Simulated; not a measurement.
The numbers below are computed, except where a source is named.
Task: The seaborgium ion Sg2+, configuration [Rn] 5f14 6d2 7s1 7p1 (not the ground configuration). Level of theory: scalar-relativistic Kohn-Sham, r2SCAN, spin-polarised, spherical densities, finite nucleus; open shells are filled with parallel spins first (spin-orbit coupling, left out, can overturn this in heavy ions); meta-GGA in the generalised Kohn-Sham scheme; Fermi nuclear charge, rms radius 5.97 fm (estimated from 0.836 A^(1/3) + 0.57 fm) (a radial shooting solver on a logarithmic mesh with Libxc functionals). Some entries of the table are withheld. Estimate them.

orbital,occ.,eigenvalue (eV),<1/r> (bohr^-1),<r> (bohr)
1s up,1,-165892.5,163.2,0.01087
1s down,1,-165892.4,163.2,0.01087
2s up,1,-32942.79,38.59,0.04557
2s down,1,-32942.70,38.59,0.04557
2p up,3,-25678.25,29.10,0.04465
2p down,3,-25678.17,29.10,0.04465
3s up,1,-8718.845,13.95,0.1183
3s down,1,-8718.831,13.95,0.1183
3p up,3,-6758.035,11.36,0.1262
3p down,3,-6758.019,11.36,0.1262
3d up,5,-5420.120,10.31,0.1160
3d down,5,-5420.068,10.31,0.1160
4s up,1,-2430.716,6.107,0.2529
4s down,1,-2430.640,6.107,0.2529
4p up,3,-1793.145,5.123,0.2792
4p down,3,-1793.082,5.123,0.2792
4d up,5,-1280.871,4.600,0.2884
4d down,5,-1280.792,4.600,0.2884
4f up,7,-784.2493,4.249,0.2763
4f down,7,-784.1725,4.249,0.2762
5s up,1,-607.1675,2.846,0.5077
5s down,1,-606.9678,2.846,0.5077
5p up,3,-400.3852,2.381,0.5803
5p down,3,-400.2290,2.380,0.5804
5d up,5,-219.1182,2.019,0.6621
5d down,5,-218.9684,2.020,0.6620
6s up,1,-114.5676,1.242,1.084
6s down,1,-113.9370,1.248,1.079
6p up,3,-63.6379,0.9546,1.361
6p down,3,-62.1879,0.9688,1.342
5f up,7,-52.5503,1.523,0.8607
5f down,7,-52.1433,1.530,0.8545
7s up,1,-25.1438,0.4863,2.606
6d up,2,-23.9371,0.6334,(1)
6d down,0,-20.7771,0.6573,(2)
7s down,0,-20.5964,0.4860,2.625
7p up,1,-15.3425,0.3739,3.362

Result: 
(1) 6d up <r> (bohr): 2.004
(2) 6d down <r> (bohr): 1.944

The calculation behind this needed 0.44 s (wall time) on one thread (processor not recorded).
